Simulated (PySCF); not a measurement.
A mixed set of molecules. Computed with TDDFT B3LYP/def2-SVPD, vertical, gas phase, core orbitals frozen in the response (PySCF). Geometries: GFN2-xTB; one conformer of each isolated species. Triplets are in the Tamm–Dancoff approximation. 'Strongest' means the level of largest summed f among the lowest 8 singlets; it needn't be the same kind of state in each. Ions are computed without counter-ions or solvent.

Question: Rank by computed lowest singlet excitation energy, highest first.
A. `C=CN1CCC[SiH2]1`
B. `COC[C@H](C)CF`
C. `CC(=O)/P=C(\C)F`
D. `O[N+]#N`
E. `CC(C)([SiH3])CC#N`
F. `CC(C)C=C=CC#N`
G. `C=C/C=P/N([SiH3])[SiH3]`

Answer: D (7.38 eV), E (7.24 eV), B (6.81 eV), F (5.14 eV), A (4.88 eV), G (4.00 eV), C (3.00 eV).

| SMILES | S1 (eV) | first f ≥ 0.01 (nm) | f (strongest) | T1 (eV) | gap (eV) | f (S1) | S1 mainly |
| --- | --- | --- | --- | --- | --- | --- | --- |
| N#[N+]O | 7.38 | 118 | 0.27 | 6.71 | 9.42 | 0.000 | H→L (98%) |
| CC(C)([SiH3])CC#N | 7.24 | 158 | 0.10 | 6.47 | 8.12 | 0.003 | H→L (98%) |
| COC[C@H](C)CF | 6.81 | 182 | 0.03 | 6.66 | 7.81 | 0.028 | H→L (96%) |
| CC(C)C=C=CC#N | 5.14 | 202 | 0.42 | 3.99 | 6.31 | 0.000 | H-1→L (98%) |
| C=CN1CCC[SiH2]1 | 4.88 | 245 | 0.25 | 4.15 | 5.74 | 0.002 | H→L (86%) |
| C=C/C=P/N([SiH3])[SiH3] | 4.00 | 310 | 0.40 | 2.14 | 4.00 | 0.397 | H→L (90%) |
| CC(=O)/P=C(\C)F | 3.00 | 277 | 0.16 | 2.48 | 4.32 | 0.001 | H→L (97%) |

H and L stand for HOMO and LUMO.

- `N#[N+]O`: Löwdin shares by element: HOMO oxygen 50%, nitrogen 48%; LUMO nitrogen 83%, oxygen 12%, hydrogen 5%.
- `CC(C)([SiH3])CC#N`: Löwdin shares by element: HOMO carbon 45% or more, silicon 21% (atoms not listed hold the other 34%); LUMO carbon 28% or more, silicon 16% (atoms not listed hold the other 56%).
- `COC[C@H](C)CF`: Löwdin shares by element: HOMO oxygen 60%, carbon 19% or more, hydrogen 5% or more (atoms not listed hold the other 17%); LUMO carbon 35% or more, hydrogen 17% or more (atoms not listed hold the other 47%).
- `CC(C)C=C=CC#N`: Löwdin shares by element: HOMO carbon 62% or more, nitrogen 22% (atoms not listed hold the other 16%); LUMO carbon 63% or more, nitrogen 14% (atoms not listed hold the other 23%).
- `C=CN1CCC[SiH2]1`: Löwdin shares by element: HOMO carbon 47% or more, nitrogen 30% (atoms not listed hold the other 23%); LUMO silicon 31%, hydrogen 22% or more, carbon 11% or more (atoms not listed hold the other 37%).
- `C=C/C=P/N([SiH3])[SiH3]`: Löwdin shares by element: HOMO carbon 42% or more, phosphorus 19%, nitrogen 14% (atoms not listed hold the other 24%); LUMO phosphorus 38%, carbon 35% or more, nitrogen 10% (atoms not listed hold the other 18%).
- `CC(=O)/P=C(\C)F`: Löwdin shares by element: HOMO oxygen 43%, phosphorus 30%, carbon 18% or more; LUMO carbon 46% or more, phosphorus 20%, oxygen 12% (atoms not listed hold the other 22%).

Timing: 7 timed runs behind this (TDDFT B3LYP/def2-SVPD; inputs of 4 to 18 atoms) needed 1.8 s to 1.9 min of wall time each (median 79 s), on one thread of various Arm Neoverse and Intel Xeon processors (where recorded). Some hosts were shared, so the times are rough.
